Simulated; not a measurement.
Values are calculated unless marked as measured or tabulated.
Polarisability of the plutonium ion Pu+, [Rn] 5f6 7s1, at imaginary frequency. Code: a radial shooting solver on a logarithmic mesh with Libxc functionals. Model: scalar-relativistic Kohn-Sham, LDA (Slater exchange, Perdew-Wang correlation), spin-polarised, spherical densities, finite nucleus; open shells are filled with parallel spins first (spin-orbit coupling, left out, can overturn this in heavy ions); Fermi nuclear charge, rms radius 5.8948 fm. Response by self-consistent Sternheimer equations with the Hartree and adiabatic LDA kernel, the relativistic mass of each level held fixed and spin-orbit coupling left out.

| w (hartree) | alpha1(iw) (bohr^3) |
|---|---|
| 0.00266 | 60.42 |
| 0.0143 | 59.98 |
| 0.0360 | 57.65 |
| 0.0697 | 51.51 |
| 0.118 | 41.35 |
| 0.186 | 30.09 |
| 0.280 | 20.96 |
| 0.413 | 14.72 |
| 0.605 | 10.50 |
| 0.892 | 7.352 |
| 1.35 | 4.804 |
| 2.12 | 2.795 |
| 3.59 | 1.376 |
| 6.94 | 0.5131 |
| 17.5 | 0.1145 |

Static values: alpha1 = 60.44 bohr^3 (8.956 angstrom^3; uncoupled 123.9).

Time and hardware: the calculation behind this took 2.2 s of wall time on one thread (processor not recorded).
